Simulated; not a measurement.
CH$_{3}$Cl$_{3}$FNW, SMILES `C[N]=[W]([F])([Cl])([Cl])[Cl]`, relaxed with RKS PBE0-D4/def2-TZVP from a PBE-D4/def2-SVP geometry. The force threshold is 0.005 eV/Å; the program also tests the step.

The species carries charge 0 and has multiplicity 1. W: def2 effective core potential.

Start:

```xyz
10

C    -0.114   -1.607    0.793
N    -0.057   -0.328    0.191
W     0.051    1.224   -0.550
F    -0.851    2.387    0.644
Cl   -1.890    1.349   -1.836
Cl    2.005    2.101    0.369
Cl    1.240    0.738   -2.486
H    -1.097   -1.758    1.290
H     0.687   -1.704    1.557
H     0.027   -2.402    0.028
```

| step | energy (eV) | largest force (eV/Å) | largest move (Å) |
| --- | --- | --- | --- |
| 1 | -44678.4286 | 1.169 | 0.000 |
| 2 | -44678.4858 | 0.326 | 0.052 |
| 3 | -44678.4959 | 0.076 | 0.021 |
| 4 | -44678.4962 | 0.037 | 0.005 |
| 5 | -44678.4963 | 0.011 | 0.013 |
| 6 | -44678.4963 | 0.027 | 0.018 |
| 7 (rejected) | -44678.4963 | 0.032 | 0.023 |
| 8 | -44678.4964 | 0.015 | 0.011 |
| 9 | -44678.4964 | 0.034 | 0.042 |
| 10 | -44678.4964 | 0.027 | 0.003 |
| 11 | -44678.4965 | 0.002 | 0.011 |
| 13 (rejected) | -44678.4966 | 0.052 | 0.044 |
| 15 | -44678.4967 | 0.026 | 0.021 |
| 17 (rejected) | -44678.4967 | 0.025 | 0.044 |
| 19 (rejected) | -44678.4966 | 0.069 | 0.076 |
| 21 (rejected) | -44678.4967 | 0.058 | 0.049 |
| 23 (rejected) | -44678.4968 | 0.020 | 0.024 |
| 25 | -44678.4969 | 0.006 | 0.006 |
| 27 | -44678.4969 | 0.015 | 0.013 |
| 29 | -44678.4969 | 0.006 | 0.010 |
| 31 (rejected) | -44678.4969 | 0.022 | 0.035 |
| 33 (rejected) | -44678.4969 | 0.006 | 0.008 |
| 35 | -44678.4969 | 0.009 | 0.026 |
| 36 | -44678.4969 | 0.002 | 0.006 |

End:

```xyz
10

C    -0.115   -1.600    0.790
N    -0.042   -0.322    0.196
W     0.058    1.207   -0.538
F    -0.750    2.371    0.685
Cl   -1.917    1.373   -1.712
Cl    2.046    2.058    0.255
Cl    1.123    0.717   -2.514
H    -1.160   -1.860    0.979
H     0.429   -1.599    1.738
H     0.327   -2.345    0.121
```

It took 77 s on 2 threads of an AMD EPYC 7R13 on a shared host and a share of an NVIDIA H100 80 GB, with 0.93 GiB of host memory at the peak.
